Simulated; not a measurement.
An input meant for BMe2(k2-BH4) (C₂H₁₀B₂) (charge 0, singlet; atoms displaced at random, 0.15 Å in each coordinate).

```yaml
crystal:
  periodic: [false, false, false]
  atoms:
    - {symbol: B, position_ang: [0.323164, -0.114408, -0.013671]}
    - {symbol: C, position_ang: [-0.372269, -0.479516, 1.371248]}
    - {symbol: H, position_ang: [-0.562465, -1.526096, 1.601981]}
    - {symbol: H, position_ang: [-1.354135, -0.263159, 2.092855]}
    - {symbol: H, position_ang: [0.711295, -0.224820, 2.453761]}
    - {symbol: C, position_ang: [1.650394, -0.532426, -0.520098]}
    - {symbol: H, position_ang: [1.276657, -1.905977, -1.107237]}
    - {symbol: H, position_ang: [2.021260, -0.382111, -0.232864]}
    - {symbol: H, position_ang: [1.198720, -0.094270, -1.750849]}
    - {symbol: B, position_ang: [-1.105658, 1.006112, -0.755061]}
    - {symbol: H, position_ang: [-2.371903, 1.320821, -0.203483]}
    - {symbol: H, position_ang: [-1.028266, 1.377198, -1.938044]}
    - {symbol: H, position_ang: [-1.141520, -0.271130, -0.940427]}
    - {symbol: H, position_ang: [0.230900, 1.220494, 0.063585]}
basis:
  gaussian: {orbitals: def2-TZVP}
hamiltonian: {xc: {name: HF}}
correlation: {active_space: {window: {electrons: 6, orbitals: 2}}}
scf: {omitted_lower_state_checks: [starts]}
output: {forces: true}
```

```sh
$ dft run in.yaml --threads 4 --pin off --events-out ev --progress --plain --max-ram 3916MiB
```

Q: Predict how the program answers.

A: The run stopped with an error. The active space doesn't fit the electrons.
```
Functional definition: HF
1284 factors; integrals over basis functions are off by at most 1.2e-3 eV
mean field evaluation 1: about -3520.6091 eV, gradient 5.1e1 eV
mean field evaluation 2: about -3520.6108 eV, gradient 5.1e1 eV
mean field evaluation 4: about -3528.2886 eV, gradient 4.8e0 eV
mean field evaluation 8: about -3528.4290 eV, gradient 1.1e-1 eV
mean field -3528.42914458 eV, -129.6673794081 hartree, gradient 2.0e-6 eV, S^2 0.000000; 0 other end points of the search recorded, 0 dependent functions left out
reference -3528.42914458 eV, -129.6673794081 hartree; 16, 16 occupied and 168, 168 virtual orbitals, 1284 factors
Error: 6 electrons in 2 orbitals form no window around the highest filled level of the reference
```

Cost: the run behind this (14 atoms in its input) lasted 1.8 s of wall time on 4 threads of AMD EPYC 7R43. The host was shared, and the program was a development build.
